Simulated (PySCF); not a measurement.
C$_{2}$H$_{3}$S (SMILES [CH]1CS1), doublet, geometry from GFN2-xTB; PBE/cc-pVTZ (PySCF).

Here is a job for PySCF.
```python
from pyscf import gto, scf, dft

mol = gto.Mole()
mol.atom = '''
    C     0.05294100   -0.72357840   -0.77568242
    S    -0.04899591   -0.07457410    0.80861060
    C    -0.03531601    0.72953333   -0.83481913
    H     0.83595114   -1.37166937   -1.11628781
    H     0.82720979    1.35163118   -1.06004096
    H    -0.98497645    1.17749431   -1.09843144
'''
mol.basis = 'cc-pvtz'
mol.spin = 1
mol.verbose = 4
mol.build()

mf = dft.UKS(mol)
mf.xc = 'pbe'
mf.kernel()
mf.analyze()
```

Output, abridged:

```
PySCF version 2.14.0

[INPUT] verbose = 4
[INPUT] num. atoms = 6
[INPUT] num. electrons = 31
[INPUT] charge = 0
[INPUT] spin (= nelec alpha-beta = 2S) = 1
[INPUT] symmetry False subgroup None
[INPUT] Mole.unit = angstrom
[INPUT] Symbol           X                Y                Z      unit          X                Y                Z       unit  Magmom
[INPUT]  1 C      0.052941000000  -0.723578400000  -0.775682420000 AA    0.100043990761  -1.367365005651  -1.465827333440 Bohr   0.0
[INPUT]  2 S     -0.048995910000  -0.074574100000   0.808610600000 AA   -0.092588851124  -0.140924624986   1.528052575420 Bohr   0.0
[INPUT]  3 C     -0.035316010000   0.729533330000  -0.834819130000 AA   -0.066737586712   1.378618192442  -1.577579519248 Bohr   0.0
[INPUT]  4 H      0.835951140000  -1.371669370000  -1.116287810000 AA    1.579718708118  -2.592079442755  -2.109478237091 Bohr   0.0
[INPUT]  5 H      0.827209790000   1.351631180000  -1.060040960000 AA    1.563199950659   2.554212751623  -2.003187095221 Bohr   0.0
[INPUT]  6 H     -0.984976450000   1.177494310000  -1.098431440000 AA   -1.861335729646   2.225141759134  -2.075734588212 Bohr   0.0

nuclear repulsion = 94.403504324661
number of shells = 45
number of NR pGTOs = 191
number of NR cGTOs = 136
basis = cc-pvtz
ecp = {}

******** <class 'pyscf.dft.uks.UKS'> ********
method = UKS
initial guess = minao
damping factor = 0
level_shift factor = 0
DIIS = <class 'pyscf.scf.diis.CDIIS'>
diis_start_cycle = 1
diis_space = 8
diis_damp = 0
SCF conv_tol = 1e-09
SCF conv_tol_grad = None
SCF max_cycles = 50
direct_scf = True
direct_scf_tol = 1e-13
number electrons alpha = 16  beta = 15
XC library pyscf.dft.libxc version 7.1.2
    S. Lehtola, C. Steigemann, M. J. T. Oliveira, and M. A. L. Marques,  SoftwareX 7, 1–5 (2018)
XC functionals = pbe
    J. P. Perdew, K. Burke, and M. Ernzerhof,  Phys. Rev. Lett. 77, 3865 (1996)
    J. P. Perdew, K. Burke, and M. Ernzerhof,  Phys. Rev. Lett. 78, 1396 (1997)
    J. P. Perdew, K. Burke, and M. Ernzerhof,  Phys. Rev. Lett. 77, 3865 (1996)
    J. P. Perdew, K. Burke, and M. Ernzerhof,  Phys. Rev. Lett. 78, 1396 (1997)
radial grids:
    Treutler-Ahlrichs [JCP 102, 346 (1995); DOI:10.1063/1.469408] (M4) radial grids

becke partition: Becke, JCP 88, 2547 (1988); DOI:10.1063/1.454033
pruning grids: <function nwchem_prune>
grids dens level: 3
symmetrized grids: False
atomic radii adjust function: <function treutler_atomic_radii_adjust>
small_rho_cutoff = 0
Set gradient conv threshold to 3.16228e-05
tot grids = 76544
init E= -476.180881480568

cycle= 1 E= -475.854107918247  delta_E= 0.327  |g|= 0.234  |ddm|= 1.36
cycle= 2 E= -475.741882791008  delta_E= 0.112  |g|= 0.496  |ddm|= 0.517
cycle= 3 E= -475.880869169387  delta_E= -0.139  |g|= 0.0825  |ddm|= 0.395
cycle= 4 E= -475.885039577632  delta_E= -0.00417  |g|= 0.0355  |ddm|= 0.104
cycle= 5 E= -475.885715685894  delta_E= -0.000676  |g|= 0.00855  |ddm|= 0.0257
cycle= 6 E= -475.885751363635  delta_E= -3.57e-05  |g|= 0.00501  |ddm|= 0.00859
cycle= 7 E= -475.885763370936  delta_E= -1.2e-05  |g|= 0.00188  |ddm|= 0.00397
cycle= 8 E= -475.885765406296  delta_E= -2.04e-06  |g|= 0.00029  |ddm|= 0.00152
cycle= 9 E= -475.885765460526  delta_E= -5.42e-08  |g|= 0.000107  |ddm|= 0.000368
cycle= 10 E= -475.885765468248  delta_E= -7.72e-09  |g|= 3.02e-05  |ddm|= 0.000126
cycle= 11 E= -475.885765468836  delta_E= -5.88e-10  |g|= 1.52e-05  |ddm|= 4.21e-05
Extra cycle  E= -475.885765468392  delta_E= 4.45e-10  |g|= 3.15e-05  |ddm|= 3.65e-05
converged SCF energy = -475.885765468392  <S^2> = 0.75375956  2S+1 = 2.003756
**** SCF Summaries ****
Total Energy =                        -475.885765468391583
Nuclear Repulsion Energy =              94.403504324661043
One-electron Energy =                 -841.095769385004928
Two-electron Energy =                  270.806499591952218
Two-electron Coulomb Energy =          308.139416723939860
DFT Exchange-Correlation Energy =      -37.332917131987642
**** MO energy ****
                             alpha | beta                alpha | beta
MO #1   energy= -88.0989161980593  | -88.0977497383353  occ= 1 | 1
MO #2   energy= -9.93561315220347  | -9.93591623298402  occ= 1 | 1
MO #3   energy= -9.93048460140069  | -9.91954061490319  occ= 1 | 1
MO #4   energy= -7.69621848047871  | -7.69502523879543  occ= 1 | 1
MO #5   energy= -5.71883207554017  | -5.71810045881888  occ= 1 | 1
MO #6   energy= -5.71595859182772  | -5.71477208047566  occ= 1 | 1
MO #7   energy= -5.71113114686272  | -5.70817418229278  occ= 1 | 1
MO #8   energy= -0.812711102207077 | -0.805059421025749 occ= 1 | 1
MO #9   energy= -0.575954474083352 | -0.572503160261039 occ= 1 | 1
MO #10  energy= -0.54006969332533  | -0.523223347161208 occ= 1 | 1
MO #11  energy= -0.438584925114222 | -0.431367357929432 occ= 1 | 1
MO #12  energy= -0.40984184904862  | -0.401764189672964 occ= 1 | 1
MO #13  energy= -0.311867413546041 | -0.303692172844219 occ= 1 | 1
MO #14  energy= -0.303663426140974 | -0.297118491954061 occ= 1 | 1
MO #15  energy= -0.251964633695019 | -0.231633215769637 occ= 1 | 1
MO #16  energy= -0.167890310973018 | -0.109874734591564 occ= 1 | 0
MO #17  energy= -0.0364454263136942 | -0.0315361494049355 occ= 0 | 0
MO #18  energy= 0.0222170092176306 | 0.0294110892453361 occ= 0 | 0
MO #19  energy= 0.0425176008381159 | 0.045884683036828  occ= 0 | 0
MO #20  energy= 0.0543220340054699 | 0.0607795781225455 occ= 0 | 0
MO #21  energy= 0.0840465953184726 | 0.0886040808203532 occ= 0 | 0
MO #22  energy= 0.152654548598825  | 0.157313866012126  occ= 0 | 0
MO #23  energy= 0.187385592400338  | 0.194621491003351  occ= 0 | 0
MO #24  energy= 0.215242965624661  | 0.219307632629359  occ= 0 | 0

To work with the spin densities directly, `use mulliken_meta_spin()` only printing them here.

 ** Mulliken spin pop alpha/beta on meta-lowdin orthogonal AOs **
 ** Mulliken Spin Density (per AO)  **
spin_pop of  0 C 1s       -0.00001
spin_pop of  0 C 2s        0.09579
spin_pop of  0 C 3s        0.00208
spin_pop of  0 C 4s        0.00003
spin_pop of  0 C 2px       0.49670
spin_pop of  0 C 2py       0.10807
spin_pop of  0 C 2pz       0.04476
spin_pop of  0 C 3px       0.00531
spin_pop of  0 C 3py       0.00185
spin_pop of  0 C 3pz       0.00044
spin_pop of  0 C 4px       0.00013
spin_pop of  0 C 4py       0.00001
spin_pop of  0 C 4pz      -0.00000
spin_pop of  0 C 3dxy     -0.00051
spin_pop of  0 C 3dyz     -0.00005
spin_pop of  0 C 3dz^2    -0.00024
spin_pop of  0 C 3dxz     -0.00075
spin_pop of  0 C 3dx2-y2   -0.00034
spin_pop of  0 C 4dxy     -0.00002
spin_pop of  0 C 4dyz     -0.00000
spin_pop of  0 C 4dz^2     0.00001
spin_pop of  0 C 4dxz     -0.00003
spin_pop of  0 C 4dx2-y2    0.00003
spin_pop of  0 C 4f-3     -0.00002
spin_pop of  0 C 4f-2     -0.00004
spin_pop of  0 C 4f-1      0.00002
spin_pop of  0 C 4f+0      0.00000
spin_pop of  0 C 4f+1     -0.00005
spin_pop of  0 C 4f+2      0.00001
spin_pop of  0 C 4f+3     -0.00015
spin_pop of  1 S 1s       -0.00000
spin_pop of  1 S 2s        0.00000
spin_pop of  1 S 3s        0.00207
spin_pop of  1 S 4s        0.00048
spin_pop of  1 S 5s        0.00001
spin_pop of  1 S 2px       0.00002
spin_pop of  1 S 2py       0.00000
spin_pop of  1 S 2pz      -0.00000
spin_pop of  1 S 3px       0.21927
spin_pop of  1 S 3py       0.03557
spin_pop of  1 S 3pz      -0.00871
spin_pop of  1 S 4px       0.00184
spin_pop of  1 S 4py       0.00008
spin_pop of  1 S 4pz       0.00008
spin_pop of  1 S 5px       0.00009
spin_pop of  1 S 5py       0.00000
spin_pop of  1 S 5pz       0.00003
spin_pop of  1 S 3dxy      0.00164
spin_pop of  1 S 3dyz     -0.00018
spin_pop of  1 S 3dz^2     0.00019
spin_pop of  1 S 3dxz      0.00093
spin_pop of  1 S 3dx2-y2    0.00039
spin_pop of  1 S 4dxy      0.00004
spin_pop of  1 S 4dyz     -0.00000
spin_pop of  1 S 4dz^2     0.00001
spin_pop of  1 S 4dxz      0.00000
spin_pop of  1 S 4dx2-y2   -0.00000
spin_pop of  1 S 4f-3     -0.00002
spin_pop of  1 S 4f-2      0.00002
spin_pop of  1 S 4f-1     -0.00001
spin_pop of  1 S 4f+0     -0.00004
spin_pop of  1 S 4f+1     -0.00010
spin_pop of  1 S 4f+2     -0.00002
spin_pop of  1 S 4f+3     -0.00000
spin_pop of  2 C 1s        0.00000
spin_pop of  2 C 2s       -0.00364
spin_pop of  2 C 3s        0.00013
spin_pop of  2 C 4s        0.00001
spin_pop of  2 C 2px      -0.00270
spin_pop of  2 C 2py      -0.00981
spin_pop of  2 C 2pz      -0.01046
spin_pop of  2 C 3px       0.00002
spin_pop of  2 C 3py       0.00010
spin_pop of  2 C 3pz       0.00009
spin_pop of  2 C 4px      -0.00002
spin_pop of  2 C 4py       0.00001
spin_pop of  2 C 4pz      -0.00001
spin_pop of  2 C 3dxy      0.00039
spin_pop of  2 C 3dyz      0.00026
spin_pop of  2 C 3dz^2    -0.00002
spin_pop of  2 C 3dxz      0.00020
spin_pop of  2 C 3dx2-y2   -0.00005
spin_pop of  2 C 4dxy      0.00001
spin_pop of  2 C 4dyz      0.00004
spin_pop of  2 C 4dz^2    -0.00000
spin_pop of  2 C 4dxz      0.00004
spin_pop of  2 C 4dx2-y2   -0.00000
spin_pop of  2 C 4f-3     -0.00000
spin_pop of  2 C 4f-2     -0.00002
spin_pop of  2 C 4f-1     -0.00000
spin_pop of  2 C 4f+0     -0.00000
spin_pop of  2 C 4f+1      0.00001
spin_pop of  2 C 4f+2      0.00000
spin_pop of  2 C 4f+3     -0.00000
spin_pop of  3 H 1s       -0.00045
spin_pop of  3 H 2s        0.00018
spin_pop of  3 H 3s        0.00007
spin_pop of  3 H 2px       0.00019
spin_pop of  3 H 2py       0.00029
spin_pop of  3 H 2pz       0.00000
spin_pop of  3 H 3px      -0.00001
spin_pop of  3 H 3py      -0.00001
spin_pop of  3 H 3pz      -0.00000
spin_pop of  3 H 3dxy     -0.00000
spin_pop of  3 H 3dyz      0.00000
spin_pop of  3 H 3dz^2     0.00002
spin_pop of  3 H 3dxz      0.00000
spin_pop of  3 H 3dx2-y2    0.00004
spin_pop of  4 H 1s        0.00958
spin_pop of  4 H 2s        0.00026
spin_pop of  4 H 3s        0.00002
spin_pop of  4 H 2px      -0.00000
spin_pop of  4 H 2py       0.00005
spin_pop of  4 H 2pz       0.00027
spin_pop of  4 H 3px       0.00001
spin_pop of  4 H 3py       0.00000
spin_pop of  4 H 3pz       0.00000
spin_pop of  4 H 3dxy     -0.00000
spin_pop of  4 H 3dyz      0.00000
spin_pop of  4 H 3dz^2     0.00001
spin_pop of  4 H 3dxz      0.00000
spin_pop of  4 H 3dx2-y2    0.00000
spin_pop of  5 H 1s        0.00797
spin_pop of  5 H 2s        0.00006
spin_pop of  5 H 3s        0.00002
spin_pop of  5 H 2px       0.00001
spin_pop of  5 H 2py       0.00006
spin_pop of  5 H 2pz       0.00006
spin_pop of  5 H 3px       0.00000
spin_pop of  5 H 3py       0.00002
spin_pop of  5 H 3pz      -0.00000
spin_pop of  5 H 3dxy     -0.00000
spin_pop of  5 H 3dyz      0.00000
spin_pop of  5 H 3dz^2     0.00000
spin_pop of  5 H 3dxz     -0.00000
spin_pop of  5 H 3dx2-y2    0.00001
 ** Mulliken Spin Density (per atom)  **
spin density of  0 C =      0.75303
spin density of  1 S =      0.25369
spin density of  2 C =     -0.02544
spin density of  3 H =      0.00031
spin density of  4 H =      0.01021
spin density of  5 H =      0.00821
 ** Mulliken pop alpha/beta on meta-lowdin orthogonal AOs **
 ** Mulliken pop       alpha | beta **
In total            16.00000 | 15.00000
 ** Mulliken atomic charges   ( Nelec_alpha | Nelec_beta ) **
charge of  0C =     -0.28342  (     3.51822      2.76520 )
charge of  1S =      0.11449  (     8.06960      7.81591 )
charge of  2C =     -0.23608  (     3.10532      3.13076 )
charge of  3H =      0.14072  (     0.42980      0.42948 )
charge of  4H =      0.12634  (     0.44194      0.43173 )
charge of  5H =      0.13795  (     0.43513      0.42692 )
Dipole moment(X, Y, Z, Debye):  0.61164,  0.68554, -0.88456
```
